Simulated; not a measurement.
Reactions of C2H6O3Si, SMILES `O=CC(O)[SiH2]O`.

Gas-phase electronic energies from the program, PBE0-D4/def2-TZVP geometries. CCSD(T)/CBS is the MP2 limit (def2-TZVPP, def2-QZVPP) plus CCSD(T) − MP2 in def2-TZVPP, frozen cores. This one scheme is used for every species. DFT in def2-TZVPP. B3LYP here is the variant with VWN-RPA as its local correlation; programs differ in this. Each species was taken in one conformer, which may not be the lowest.

```tsv
reaction	PBE0-D4 (kJ/mol)	CCSD/CBS(def2) (kJ/mol)	B3LYP-D4 (kJ/mol)	r2SCAN-D4 (kJ/mol)
`O=CC(O)[SiH2]O` + `OC(O)F` → `O[SiH2]OC(O)F` + `O=CCO`	-105	-118	-114	-110
`O=CC(O)[SiH2]O` + `C=CF` → `C=C(F)[SiH2]O` + `O=CCO`	4	0	2	6
`O=CC(O)[SiH2]O` + H₂O → `O[SiH2]C(O)O` + `C=O`	79	74	71	81
`O=CC(O)[SiH2]O` → `O=CCO` + `O[SiH]`	194	181	179	204
`O=CC(O)[SiH2]O` + H₂ → `OC[SiH2]O` + `C=O`	12	-2	7	20
`O=CC(O)[SiH2]O` + H₂S → `O=CC(O)S` + `O[SiH3]`	41	43	41	42
`O=CC(O)[SiH2]O` + `CO[SiH2]N` → `CO[SiH2]N[SiH2]O` + `O=CCO`	-69	-76	-73	-69
`O=CC(O)[SiH2]O` + `O[SiH]1C=C1` → `O[SiH2]O[SiH]1C=C1` + `O=CCO`	-114	-129	-124	-117
`O=CC(O)[SiH2]O` + `CN[SiH2]F` → `CN([SiH2]O)[SiH2]F` + `O=CCO`	-66	-75	-69	-65
`O=CC(O)[SiH2]O` + H₂ → `O=CC(O)[SiH3]` + H₂O	70	72	77	82
```

(1) Give the CCSD(T)/CBS values in the same order. (An estimate is asked.)

Largest T1 diagnostic: 0.016, for `O[SiH]`.

Answers

(1) The program gave: -114, 2, 77, 185, 5, 41, -75, -124, -74, 75 kJ/mol.

Wall times of runs on species here: PBE0-D4/def2-TZVP vibrational analysis (15 runs), 0.15 s to 3.2 min each. They ran on 2 to 4 threads of various AMD EPYC, Arm Neoverse and Intel Xeon processors (where recorded), plus one NVIDIA H100 GPU for one of the runs. Some shared hosts and GPUs; development build.
